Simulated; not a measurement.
Reactions of `OCB(F)O[SiH3]`.

Computed with an electronic-structure code on PBE0-D4/def2-TZVP structures; ΔE is electronic, products minus reactants. CBS: MP2 limit from def2 TZ/QZ plus the TZ coupled-cluster correction, frozen cores. This one scheme is used for every species, atoms too. No spin–orbit coupling; open shells (•) take unrestricted orbitals. Spin–orbit coupling would lower the free atoms: a little for B, C, F, O, Si. Bonds to Br are less sure, by a few kJ/mol each and by 10 to 20 or more in all where they break to atoms, as the def2 sets lack core-valence functions. Scalar relativity is left out up to krypton. One conformer a species, not always the lowest.

| reaction | HF/CBS(def2) (kcal/mol) |
| --- | --- |
| `OCB(F)O[SiH3]` + `[SiH3]Cl` → `OCB(F)[SiH2]Cl` + `O[SiH3]` | 49.3 |
| `OCB(F)O[SiH3]` + HBr → `OCB(F)Br` + `O[SiH3]` | 20.9 |
| `OCB(F)O[SiH3]` + H₂O → `OB(F)O[SiH3]` + CH₃OH | -33.9 |
| `OCB(F)O[SiH3]` + H₂S → `FB(S)O[SiH3]` + CH₃OH | -12.3 |
| `OCB(F)O[SiH3]` + H₂ → `OCBF` + `O[SiH3]` | 30.1 |
| `OCB(F)O[SiH3]` → `[CH2]` (triplet) + `OB(F)O[SiH3]` | 25.0 |
| `OCB(F)O[SiH3]` → B• + C• + F• + 6 H• + 2 O• + Si• | 840.4 |
| `OCB(F)O[SiH3]` + `C[SiH2]F` → `C[SiH](F)CO` + `FBO[SiH3]` | 5.6 |
| `OCB(F)O[SiH3]` + HCl → `FB(Cl)O[SiH3]` + CH₃OH | -19.0 |
| `OCB(F)O[SiH3]` + H–F → `FB(F)O[SiH3]` + CH₃OH | -38.7 |

(1) Give the CCSD(T)/CBS values in the same order. (An estimate is asked.)

Largest T1 diagnostic: 0.014, for B•.

## Answers

(1) Computed: 42.8, 16.3, -27.9, -12.3, 32.0, 61.7, 1130.5, 4.4, -16.2, -30.6 kcal/mol.

Wall times of runs on species here (2 to 12 atoms): PBE0-D4/def2-TZVP relaxation (21 runs), 0.15 s to 3.3 min each; PBE0-D4/def2-TZVP vibrational analysis (17 runs), 0.15 s to 4.2 min each. They ran on 2 to 4 threads of various AMD EPYC and Arm Neoverse processors (where recorded). Some hosts were shared, so the times are rough. The program was a development build.
